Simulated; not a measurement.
Removal energies from the meitnerium ion Mt9+, [Rn] 5f14, by Delta-SCF beside the eigenvalue of the level emptied. Method: non-relativistic Kohn-Sham, PBE, spin-polarised, spherical densities, point nucleus; computed with a radial shooting solver on a logarithmic mesh with Libxc functionals. Open shells are filled with parallel spins first.

removed from          final configuration  Delta-SCF (eV)  -eigenvalue (eV)
6p                          [Hg] 5f14 6p5          168.72            160.22
6s            [Xe] 4f14 5d10 5f14 6s1 6p6          194.55            185.58
5f                              [Rn] 5f13          205.27            192.43
5d             [Xe] 4f14 5d9 5f14 6s2 6p6          376.64            362.60

Time and hardware: 5 timed runs behind this took 0.24 to 0.26 s of wall time each (median 0.25 s), on one thread (processor not recorded).
